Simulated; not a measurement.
Results of a calculation; reference values are marked as such.
Q: All-electron atom: Np32+ in [Kr] 4d10 4f14 5s1 (the NIST ground configuration). Level of theory: scalar-relativistic Kohn-Sham, SCAN, spin-polarised, spherical densities, finite nucleus; open shells are filled with parallel spins first (spin-orbit coupling, left out, can overturn this in heavy ions); meta-GGA in the generalised Kohn-Sham scheme; Fermi nuclear charge, rms radius 5.7436 fm (a radial shooting solver on a logarithmic mesh with Libxc functionals). Some entries of the table are withheld. Estimate them.

| orbital | occ. | eigenvalue (eV) | r(max) (bohr) | <r^2> (bohr^2) |
|---|---|---|---|---|
| 1s up | 1 | -120129.3 | 0.007970 | 0.0002540 |
| 1s down | 1 | -120128.6 | 0.007970 | 0.0002540 |
| 2s up | 1 | -23369.69 | 0.04747 | 0.003783 |
| 2s down | 1 | -23369.29 | 0.04747 | 0.003783 |
| 2p up | 3 | -19516.05 | 0.04069 | 0.003401 |
| 2p down | 3 | -19515.60 | 0.04069 | 0.003401 |
| 3s up | 1 | -6628.303 | 0.1343 | 0.02415 |
| 3s down | 1 | -6628.062 | 0.1343 | 0.02415 |
| 3p up | 3 | -5555.660 | 0.1372 | 0.02598 |
| 3p down | 3 | -5555.380 | 0.1372 | 0.02598 |
| 3d up | 5 | -4638.927 | 0.1124 | 0.02165 |
| 3d down | 5 | -4638.533 | 0.1124 | 0.02165 |
| 4s up | 1 | -2370.795 | 0.2981 | 0.1096 |
| 4s down | 1 | -2370.229 | 0.2982 | 0.1096 |
| 4p up | 3 | -2015.091 | (1) | (2) |
| 4p down | 3 | -2014.535 | (3) | (4) |
| 4d up | 5 | -1661.464 | 0.3199 | 0.1357 |
| 4d down | 5 | -1660.669 | 0.3200 | 0.1354 |
| 4f up | 7 | -1292.799 | 0.2751 | 0.1279 |
| 4f down | 7 | -1291.838 | 0.2751 | 0.1274 |
| 5s up | 1 | -1140.625 | 0.5894 | 0.3956 |

A: 
(1) 4p up r(max) (bohr): 0.3181
(2) 4p up <r^2> (bohr^2): 0.1268
(3) 4p down r(max) (bohr): 0.3182
(4) 4p down <r^2> (bohr^2): 0.1267

Cost: the calculation behind this took 0.22 s of wall time on one thread (processor not recorded).
